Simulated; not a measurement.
Reactions of CH6AlFOSi (`C[SiH](F)[O][AlH2]`).

Isolated molecules relaxed with PBE0-D4/def2-TZVP; ΔE leaves out vibrations. CCSD(T)/CBS is the MP2 limit (def2-TZVPP, def2-QZVPP) plus CCSD(T) − MP2 in def2-TZVPP, frozen cores. This one scheme is used for every species. DFT in def2-TZVPP. Each species was taken in one conformer, which may not be the lowest.

| reaction | PBE0-D4 (kJ/mol) | CCSD(T)/CBS(def2) (kJ/mol) |
| --- | --- | --- |
| `C[SiH](F)[O][AlH2]` + `[SiH3]Cl` → `C[SiH](F)[SiH2]Cl` + `[OH][AlH2]` | 132 | 150 |
| `C[SiH](F)[O][AlH2]` + propene → `C=[C](C)[AlH2]` + `C[SiH](O)F` | 157 | 166 |
| `C[SiH](F)[O][AlH2]` + `C=C(N)[SiH3]` → `C=C([SiH3])[NH][AlH2]` + `C[SiH](O)F` | 61 | 65 |
| `C[SiH](F)[O][AlH2]` + `O[SiH2]N[SiH](O)O` → `C[SiH](F)N[SiH](O)O` + `O[SiH2][O][AlH2]` | 7 | 6 |
| `C[SiH](F)[O][AlH2]` + `O=CN[SiH3]` → `O=C[N]([AlH2])[SiH3]` + `C[SiH](O)F` | 71 | 73 |
| `C[SiH](F)[O][AlH2]` + `[OH][AlH][SiH2]O` → `[OH][AlH][AlH2]` + `C[SiH](F)O[SiH2]O` | 19 | 19 |
| `C[SiH](F)[O][AlH2]` + `C=CF` → `C[SiH](F)F` + `C=C[O][AlH2]` | -28 | -28 |
| `C[SiH](F)[O][AlH2]` + `N=C=O` → `C[SiH](F)N=C=O` + `[OH][AlH2]` | 28 | 31 |

Largest T1 diagnostic: 0.018, for `N=C=O`.

Wall-clock times of runs on species here: PBE0-D4/def2-TZVP vibrational analysis (17 runs), 13 s to 2.5 min each. They ran on 2 to 4 threads of various AMD EPYC, Arm Neoverse and Intel Xeon processors (where recorded), plus one NVIDIA H100 GPU for one of the runs. Some shared hosts and GPUs; development build.
